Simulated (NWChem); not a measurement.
C$_{3}$H$_{4}$F$_{2}$O; SMILES C1([C@H]([C@@H]1F)F)O

```xyz
10

O      1.4163    -1.2500     0.1937
C      0.7588    -0.2010    -0.4341
C     -0.7597    -0.2265    -0.4311
F     -1.4141    -1.2359     0.2071
C     -0.0360     0.7910     0.3960
F     -0.0810     2.1127     0.0453
H      2.2323    -0.8885     0.5871
H      1.2035     0.2003    -1.3697
H     -1.2675     0.1167    -1.3505
H     -0.0338     0.6083     1.4865
```
Atoms are numbered in this order, from 1.

Computed with NWChem. Coordinates come from a PBE-D3(BJ)/def2-SVP optimisation. Vzz is the largest principal value of the second derivative of the potential at the nucleus (NWChem prints the opposite sign); η is the asymmetry. Non-relativistic.

```json
[
 {"level": "CAM-B3LYP/def2-SVP", "Vzz O1 (a.u.)": "[?]", "η O1": "0.89"},
 {"level": "Hartree-Fock/cc-pVTZ", "Vzz O1 (a.u.)": "-1.986", "η O1": "0.89"},
 {"level": "Hartree-Fock/def2-SVP", "Vzz O1 (a.u.)": "-1.990", "η O1": "0.90"}
]
```

**Question.** Fill in the missing entries.

**Answer.** 
- CAM-B3LYP/def2-SVP, Vzz O1 (a.u.): -1.893
